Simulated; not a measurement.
Ionisation ladder of fermium, from Fm I to Fm VII. Each ion is in the ground configuration listed by NIST, and IE = E(next ion) - E(this ion). Calculated with a radial shooting solver on a logarithmic mesh with Libxc functionals: scalar-relativistic Kohn-Sham, LDA (Slater exchange, Perdew-Wang correlation), spin-polarised, spherical densities, finite nucleus; open shells are filled with parallel spins first (spin-orbit coupling, left out, can overturn this in heavy ions); Fermi nuclear charge, rms radius 5.89 fm (estimated from 0.836 A^(1/3) + 0.57 fm).

[
 {"species": "Fm I", "configuration": "[Rn] 5f12 7s2", "E (hartree)": "-34676.1507", "IE, Delta-SCF (eV)": "6.755", "-e(HOMO) (eV)": "4.204", "HOMO": "7s down", "<r> HOMO (bohr)": "3.82", "IE, NIST (eV)": "6.5", "kind": "semi-emp.", "error (eV)": "+0.255"},
 {"species": "Fm II", "configuration": "[Rn] 5f12 7s1", "E (hartree)": "-34675.9025", "IE, Delta-SCF (eV)": "13.089", "-e(HOMO) (eV)": "10.191", "HOMO": "7s up", "<r> HOMO (bohr)": "3.43", "IE, NIST (eV)": "12.4", "kind": "semi-emp.", "error (eV)": "+0.689"},
 {"species": "Fm III", "configuration": "[Rn] 5f12", "E (hartree)": "-34675.4214", "IE, Delta-SCF (eV)": "26.712", "-e(HOMO) (eV)": "19.402", "HOMO": "5f down", "<r> HOMO (bohr)": "1.11", "IE, NIST (eV)": "23.2", "kind": "semi-emp.", "error (eV)": "+3.512"},
 {"species": "Fm IV", "configuration": "[Rn] 5f11", "E (hartree)": "-34674.4398", "IE, Delta-SCF (eV)": "42.293", "-e(HOMO) (eV)": "34.207", "HOMO": "5f down", "<r> HOMO (bohr)": "1.07", "IE, NIST (eV)": "39.3", "kind": "semi-emp.", "error (eV)": "+2.993"},
 {"species": "Fm V", "configuration": "[Rn] 5f10", "E (hartree)": "-34672.8856", "IE, Delta-SCF (eV)": "59.217", "-e(HOMO) (eV)": "50.501", "HOMO": "5f down", "<r> HOMO (bohr)": "1.03", "IE, NIST (eV)": "55", "kind": "theory", "error (eV)": "+4.217"},
 {"species": "Fm VI", "configuration": "[Rn] 5f9", "E (hartree)": "-34670.7094", "IE, Delta-SCF (eV)": "77.284", "-e(HOMO) (eV)": "68.024", "HOMO": "5f down", "<r> HOMO (bohr)": "0.998", "IE, NIST (eV)": "74", "kind": "theory", "error (eV)": "+3.284"},
 {"species": "Fm VII", "configuration": "[Rn] 5f8", "E (hartree)": "-34667.8693", "IE, Delta-SCF (eV)": "96.358", "-e(HOMO) (eV)": "86.617", "HOMO": "5f down", "<r> HOMO (bohr)": "0.971", "IE, NIST (eV)": "93", "kind": "theory", "error (eV)": "+3.358"}
]

Reference values: NIST Atomic Spectra Database (exp. = measured, semi-emp. = semi-empirical, theory = theoretical value adopted there). The ionisation energy per charge of the ion left behind rises most, in proportion, at Fm III ([Rn] 5f12), from 6.545 to 8.904 eV. Against the entries that are not theoretical the mean signed error is +8.1 % and the largest +15.1 %. Open shells are spherical and high-spin; term and fine-structure splittings are not resolved. Spin-orbit splitting is averaged out at the scalar-relativistic level.

Run times: 8 timed runs behind this needed 0.33 to 3.9 s of wall time each (median 0.36 s), on one thread (processor not recorded).
